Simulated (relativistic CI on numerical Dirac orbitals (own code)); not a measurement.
## Level scheme of Ac⁶¹⁺

Calculated at this level of theory: Dirac-Coulomb-Breit CI, orbitals from a KLI potential per configuration, model QED, unscaled Slater integrals (own radial code, finite nucleus).

Configurations in the expansion (outside the closed core [Ne]): 3s2 3p6 3d10, 3s2 3p6 3d9 4s, 3s2 3p6 3d9 4p, 3s2 3p6 3d9 4d, 3s2 3p5 3d10 4s, 3s2 3p6 3d9 4f, 3s2 3p5 3d10 4p, 3s2 3p6 3d8 4s2, 3s2 3p5 3d10 4d, 3s2 3p6 3d8 4s 4p, 3s 3p6 3d10 4s, 3s2 3p6 3d9 5s, 3s2 3p5 3d10 4f, 3s2 3p6 3d8 4p2, 3s2 3p6 3d8 4s 4d, 3s2 3p6 3d9 5p, 3s2 3p5 3d9 4s2, 3s 3p6 3d10 4p, 3s2 3p6 3d8 4p 4d, 3s2 3p6 3d9 5d, 3s2 3p6 3d9 5f, 3s2 3p5 3d9 4s 4p, 3s2 3p6 3d9 5g, 3s2 3p6 3d8 4d2, 3s 3p6 3d10 4d, 3s2 3p5 3d9 4p2, 3s2 3p5 3d9 4s 4d, 3s 3p6 3d9 4s2, 3s2 3p4 3d10 4s2, 3s2 3p5 3d10 5s, 3s 3p6 3d10 4f, 3s2 3p6 3d9 6s, 3s2 3p5 3d9 4p 4d, 3s2 3p6 3d9 6p, 3s2 3p5 3d10 5p, 3s2 3p6 3d9 6d. Levels of other configurations are missing.

```csv
No.,Configuration,Term,J,E (eV),%,Next component (%),Landé g
1,3s2 3p6 3d10,1S,0,0.00,100,,
2,3s2 3p6 3d9 4s,3D,3,2493.86,100,,1.318
3,3s2 3p6 3d9 4s,1D,2,2496.41,59,41 3D,1.051
4,3s2 3p6 3d9 4p,3P°,2,2629.74,50,34 3D°,1.280
5,3s2 3p6 3d9 4p,3F°,3,2631.01,45,33 1F°,1.093
6,3s2 3p6 3d9 4s,3D,1,2655.58,100,,0.479
7,3s2 3p6 3d9 4s,3D,2,2657.08,59,41 1D,1.081
8,3s2 3p6 3d9 4p,3F°,2,2791.15,76,18 1D°,0.747
9,3s2 3p6 3d9 4p,3D°,1,2796.00,50,31 1P°,0.824
10,3s2 3p6 3d9 4p,3F°,4,2903.74,100,,1.237
11,3s2 3p6 3d9 4p,1D°,2,2906.07,48,40 3P°,1.190
12,3s2 3p6 3d9 4p,1P°,1,2907.59,61,31 3P°,1.095
13,3s2 3p6 3d9 4p,3D°,3,2910.53,72,26 1F°,1.226
14,3s2 3p6 3d9 4p,3P°,0,3061.51,100,,
15,3s2 3p6 3d9 4p,3P°,1,3066.79,50,42 3D°,1.023
16,3s2 3p6 3d9 4p,3F°,3,3067.32,53,40 1F°,1.054
17,3s2 3p6 3d9 4p,3D°,2,3070.63,53,21 1D°,1.053
18,3s2 3p6 3d9 4d,3P,1,3095.00,47,39 3S,1.550
19,3s2 3p6 3d9 4d,3G,4,3101.33,51,40 1G,1.033
20,3s2 3p6 3d9 4d,3D,2,3103.29,50,28 3P,1.172
21,3s2 3p6 3d9 4d,3F,3,3106.56,49,22 1F,1.074
22,3s2 3p5 3d10 4s,3P°,2,3154.18,99,1 3s2 3p6 3d9 4p 3P°,1.483
23,3s2 3p6 3d9 4d,1P,1,3154.49,57,24 3S,1.147
24,3s2 3p6 3d9 4d,3G,5,3156.72,100,,1.188
25,3s2 3p5 3d10 4s,1P°,1,3158.62,66,33 3P°,1.149
26,3s2 3p6 3d9 4d,3D,3,3162.15,61,36 1F,1.183
27,3s2 3p6 3d9 4d,1D,2,3163.83,48,43 3P,1.175
28,3s2 3p6 3d9 4d,3F,4,3164.61,81,19 1G,1.190
29,3s2 3p6 3d9 4d,3P,0,3192.29,76,24 1S,
30,3s2 3p6 3d9 4d,3D,1,3261.43,53,37 1P,0.817
31,3s2 3p6 3d9 4d,3G,3,3262.17,83,16 1F,0.784
32,3s2 3p6 3d9 4d,3F,2,3269.32,65,28 1D,0.793
33,3s2 3p5 3d10 4p,3P,1,3290.95,47,30 3S,1.476
34,3s2 3p5 3d10 4p,3D,2,3291.98,48,32 1D,1.144
35,3s2 3p6 3d9 4d,1S,0,3311.63,75,24 3P,
36,3s2 3p6 3d9 4d,3P,1,3317.15,49,28 3S,1.457
37,3s2 3p6 3d9 4d,3G,4,3320.51,49,40 1G,1.039
38,3s2 3p6 3d9 4d,3D,2,3323.24,50,24 3P,1.147
39,3s2 3p6 3d9 4d,3F,3,3325.48,51,25 1F,1.074
40,3s2 3p6 3d9 4f,3P°,0,3353.00,100,,
41,3s2 3p6 3d9 4f,3P°,1,3357.62,69,30 3D°,1.184
42,3s2 3p6 3d9 4f,3H°,5,3362.16,52,44 1H°,1.013
43,3s2 3p6 3d9 4f,3D°,2,3364.35,56,24 3F°,1.083
44,3s2 3p6 3d9 4f,3F°,3,3368.31,55,19 3D°,1.056
45,3s2 3p6 3d9 4f,3G°,4,3369.45,51,26 1G°,1.021
```

Energies count from the lowest computed level; ° marks odd parity.

The mean weight of the leading LS term, summed over parents, in these 45 levels is 65 %, and that of the leading jj configuration (from the same eigenvectors) 99 %, so jj coupling describes them better and the LS labels are nominal.

At this charge energies of transitions that change n are usually good to better than 1 %, and those within a shell (Δn = 0) to a few per cent.

LS names give the leading component of a level, which can be under half, so a name can repeat, a term be missing and a line seem to break the LS rules.

Cost: the calculation behind this needed 3 s on one thread (processor not recorded).
